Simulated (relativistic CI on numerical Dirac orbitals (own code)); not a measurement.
## Line list: Electric-dipole lines, Ra³⁷⁺

Method of calculation: Dirac-Coulomb-Breit CI, separate exchange-only KLI orbitals for each configuration, model QED (radiative potential, 1s self-energy scaled to tabulated hydrogen-like ionisation energies), unscaled Slater integrals (own radial code, finite nucleus).

Configurations in the expansion (outside the closed core [Ar] 3d10): 4s2.4p6.4d10.4f5, 4s2.4p6.4d9.4f6, 4s2.4p6.4d10.4f4.5s, 4s2.4p5.4d10.4f6, 4s2.4p6.4d10.4f4.5p, 4s2.4p6.4d10.4f3.5s2, 4s2.4p6.4d10.4f3.5s.5p, 4s2.4p6.4d10.4f4.5d, 4s.4p6.4d10.4f6, 4s2.4p6.4d10.4f3.5p2, 4s2.4p6.4d10.4f3.5s.5d, 4p6.4d10.4f7, 4s2.4p6.4d10.4f4.6p. Levels of other configurations are missing.

```tsv
λ vac (nm)	Lower	Upper	A (s⁻¹)	E lower (cm⁻¹)	E upper (cm⁻¹)
4.0057	4s2.4p6.4d10.4f5 4G°_5/2 [1]	4s2.4p6.4d9.4f6 4G_5/2 [400]	6.79e+09	0	2496435
4.0162	4s2.4p6.4d10.4f5 4G°_5/2 [1]	4s2.4p6.4d9.4f6 4F_3/2 [383]	6.49e+09	0	2489890
4.0384	4s2.4p6.4d10.4f5 4G°_5/2 [1]	4s2.4p6.4d9.4f6 4F_3/2 [351]	2.83e+11	0	2476244
4.0538	4s2.4p6.4d10.4f5 4G°_5/2 [1]	4s2.4p6.4d9.4f6 4G_5/2 [330]	4.52e+09	0	2466832
4.0574	4s2.4p6.4d10.4f5 4G°_5/2 [1]	4s2.4p6.4d9.4f6 6F_3/2 [325]	2.22e+10	0	2464644
4.0825	4s2.4p6.4d10.4f5 4G°_5/2 [1]	4s2.4p6.4d9.4f6 4H_7/2 [303]	5.67e+09	0	2449456
4.0982	4s2.4p6.4d10.4f5 4G°_5/2 [1]	4s2.4p6.4d9.4f6 4D_3/2 [293]	6.47e+09	0	2440103
4.1033	4s2.4p6.4d10.4f5 4G°_5/2 [1]	4s2.4p6.4d9.4f6 4F_5/2 [288]	6.77e+09	0	2437059
4.1093	4s2.4p6.4d10.4f5 6H°_7/2 [2]	4s2.4p6.4d9.4f6 4G_9/2 [379]	5.07e+09	53469	2486982
4.1170	4s2.4p6.4d10.4f5 6H°_5/2 [3]	4s2.4p6.4d9.4f6 4F_3/2 [396]	1.42e+10	66131	2495076
4.1262	4s2.4p6.4d10.4f5 6F°_3/2 [4]	4s2.4p6.4d9.4f6 4F_3/2 [396]	1.42e+10	71556	2495076
4.1331	4s2.4p6.4d10.4f5 6H°_7/2 [2]	4s2.4p6.4d9.4f6 6D_9/2 [343]	9.35e+09	53469	2472956
4.1358	4s2.4p6.4d10.4f5 6F°_3/2 [4]	4s2.4p6.4d9.4f6 4D_5/2 [382]	1.24e+10	71556	2489464
4.1359	4s2.4p6.4d10.4f5 6H°_7/2 [2]	4s2.4p6.4d9.4f6 6F_5/2 [339]	5.41e+09	53469	2471307
4.1424	4s2.4p6.4d10.4f5 6H°_7/2 [2]	4s2.4p6.4d9.4f6 4H_9/2 [331]	3.98e+09	53469	2467529
4.1492	4s2.4p6.4d10.4f5 6H°_5/2 [3]	4s2.4p6.4d9.4f6 4F_3/2 [351]	1.21e+10	66131	2476244
4.1493	4s2.4p6.4d10.4f5 6H°_7/2 [2]	4s2.4p6.4d9.4f6 4H_9/2 [323]	7.87e+09	53469	2463515
4.1508	4s2.4p6.4d10.4f5 6H°_5/2 [3]	4s2.4p6.4d9.4f6 4F_7/2 [350]	6.46e+09	66131	2475307
4.1537	4s2.4p6.4d10.4f5 6H°_9/2 [6]	4s2.4p6.4d9.4f6 4G_11/2 [389]	8.55e+09	84701	2492164
4.1566	4s2.4p6.4d10.4f5 6H°_7/2 [2]	4s2.4p6.4d9.4f6 6G_9/2 [314]	5.23e+09	53469	2459263
4.1587	4s2.4p6.4d10.4f5 6H°_7/2 [2]	4s2.4p6.4d9.4f6 6H_7/2 [311]	6.23e+09	53469	2458043
4.1630	4s2.4p6.4d10.4f5 6H°_9/2 [6]	4s2.4p6.4d9.4f6 2I_11/2 [378]	3.12e+09	84701	2486815
4.1647	4s2.4p6.4d10.4f5 2L°_15/2 [7]	4s2.4p6.4d9.4f6 4K_17/2 [398]	2.37e+09	94562	2495700
4.1671	4s2.4p6.4d10.4f5 6F°_3/2 [4]	4s2.4p6.4d9.4f6 6F_5/2 [339]	5.72e+09	71556	2471307
4.1679	4s2.4p6.4d10.4f5 6H°_9/2 [6]	4s2.4p6.4d9.4f6 2I_11/2 [370]	1.13e+10	84701	2483985
4.1750	4s2.4p6.4d10.4f5 6H°_5/2 [3]	4s2.4p6.4d9.4f6 6F_5/2 [319]	9.44e+09	66131	2461362
4.1764	4s2.4p6.4d10.4f5 6H°_11/2 [8]	4s2.4p6.4d9.4f6 4I_13/2 [392]	3.77e+09	99662	2494076
4.1767	4s2.4p6.4d10.4f5 6H°_5/2 [3]	4s2.4p6.4d9.4f6 4H_7/2 [317]	6.00e+09	66131	2460391
4.1769	4s2.4p6.4d10.4f5 6H°_9/2 [6]	4s2.4p6.4d9.4f6 4H_11/2 [356]	3.68e+09	84701	2478836
4.1772	4s2.4p6.4d10.4f5 4G°_5/2 [1]	4s2.4p6.4d9.4f6 4G_7/2 [242]	3.72e+09	0	2393940
4.1808	4s2.4p6.4d10.4f5 6H°_5/2 [3]	4s2.4p6.4d9.4f6 6H_7/2 [311]	6.49e+09	66131	2458043
4.1852	4s2.4p6.4d10.4f5 6F°_1/2 [5]	4s2.4p6.4d9.4f6 6D_1/2 [337]	3.59e+10	80068	2469468
4.1911	4s2.4p6.4d10.4f5 6F°_3/2 [4]	4s2.4p6.4d9.4f6 6D_3/2 [310]	1.01e+10	71556	2457573
4.1929	4s2.4p6.4d10.4f5 6H°_9/2 [6]	4s2.4p6.4d9.4f6 4H_11/2 [338]	6.88e+09	84701	2469699
4.1938	4s2.4p6.4d10.4f5 6H°_11/2 [8]	4s2.4p6.4d9.4f6 4I_13/2 [371]	3.82e+09	99662	2484147
4.2074	4s2.4p6.4d10.4f5 4I°_13/2 [10]	4s2.4p6.4d9.4f6 2L_15/2 [364]	1.62e+10	106250	2483010
4.2092	4s2.4p6.4d10.4f5 6H°_5/2 [3]	4s2.4p6.4d9.4f6 6D_5/2 [295]	5.11e+09	66131	2441876
4.2212	4s2.4p6.4d10.4f5 6H°_7/2 [2]	4s2.4p6.4d9.4f6 4G_7/2 [267]	3.77e+09	53469	2422492
4.2217	4s2.4p6.4d10.4f5 4I°_13/2 [10]	4s2.4p6.4d9.4f6 4I_15/2 [349]	6.30e+09	106250	2474964
4.2251	4s2.4p6.4d10.4f5 6H°_7/2 [2]	4s2.4p6.4d9.4f6 6K_9/2 [263]	3.66e+09	53469	2420252
4.2313	4s2.4p6.4d10.4f5 6F°_9/2 [11]	4s2.4p6.4d9.4f6 2I_11/2 [378]	6.70e+09	123501	2486815
4.2471	4s2.4p6.4d10.4f5 6F°_7/2 [9]	4s2.4p6.4d9.4f6 6H_7/2 [311]	9.43e+09	103499	2458043
4.2554	4s2.4p6.4d10.4f5 4I°_13/2 [10]	4s2.4p6.4d9.4f6 4I_15/2 [309]	6.50e+09	106250	2456193
4.2659	4s2.4p6.4d10.4f5 4I°_13/2 [10]	4s2.4p6.4d9.4f6 4G_11/2 [306]	5.77e+09	106250	2450418
4.2765	4s2.4p6.4d10.4f5 6H°_11/2 [8]	4s2.4p6.4d9.4f6 6K_13/2 [289]	3.60e+09	99662	2438030
```

Terms are leading LS components. Brackets give the number of a level in order of energy, since labels repeat. The list gives strong lines, with weight on those to low levels, without lines whose two gauges differ by over a factor of 2.5, among the lowest 400 of 9793 levels, so that lines to higher ones, which can be the strongest, are missing. Levels whose partners in the same complex of configurations lie outside the list can be far off, and so can their lines. Rates are taken at the computed energies, electric ones in the length gauge.

At this charge energies of transitions that change n are usually good to better than 1 %, and those within a shell (Δn = 0) to a few per cent. Terms inside the open d or f shell come out 10 to 20 % too wide with unscaled integrals.

LS names give the leading component of a level, which can be under half, so a name can repeat, a term be missing and a line seem to break the LS rules.

Run time: the run behind this took 15 s (wall time) on one thread (processor not recorded).
